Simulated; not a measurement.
Reaction (formal exchange of groups at the Si–C bond): `[SiH3]C[SiH]1CO1` + `FCSS` → `SS[SiH]1CO1` + `FCC[SiH3]`

Computed with an electronic-structure code on PBE0-D4/def2-TZVP structures; ΔE is electronic, products minus reactants. CBS: MP2 limit from def2 TZ/QZ plus the TZ coupled-cluster correction, frozen cores. DFT in def2-TZVPP. B3LYP here is the variant with VWN-RPA as its local correlation; programs differ in this. Each species was taken in one conformer, which may not be the lowest.

```csv
level,ΔE (kcal/mol),difference from CCSD(T)/CBS
PBE-D4,-10.1,1.2
r2SCAN-D4,-10.4,0.9
PBE0-D4,-10.6,0.7
B3LYP-D4,-11.1,0.2
ωB97X-V,-10.7,0.6
B2PLYP,-10.9,0.4
r2SCAN,-10.3,1.0
PBE0,-10.3,1.0
B3LYP,-10.4,0.9
HF/def2-TZVPP,-12.1,-0.8
MP2/def2-TZVPP,-11.4,-0.1
CCSD(T)/def2-TZVPP,-11.4,-0.1
HF/def2-QZVPP,-11.8,-0.5
MP2/def2-QZVPP,-11.3,0.0
HF/CBS(def2),-11.8,-0.5
CCSD/CBS(def2),-11.4,-0.1
CCSD(T)/CBS,-11.3,0
```

Largest T1 diagnostic among the species: 0.014.

CCSD(T)/CBS has its own doubt, a few kJ/mol and more with outer-core shells, so smaller differences from it don't rank the levels.

Wall-clock times of runs on species here (7 to 13 atoms): PBE-D4/def2-TZVPP single point (4 runs), 2.1 to 3.9 s each; CCSD(T)/def2-TZVPP single point (4 runs), 46 s to 9.1 min each. They ran on 2 to 4 threads of Arm Neoverse V1 or Arm Neoverse V2 (where recorded). Some hosts were shared, and the program was a development build.
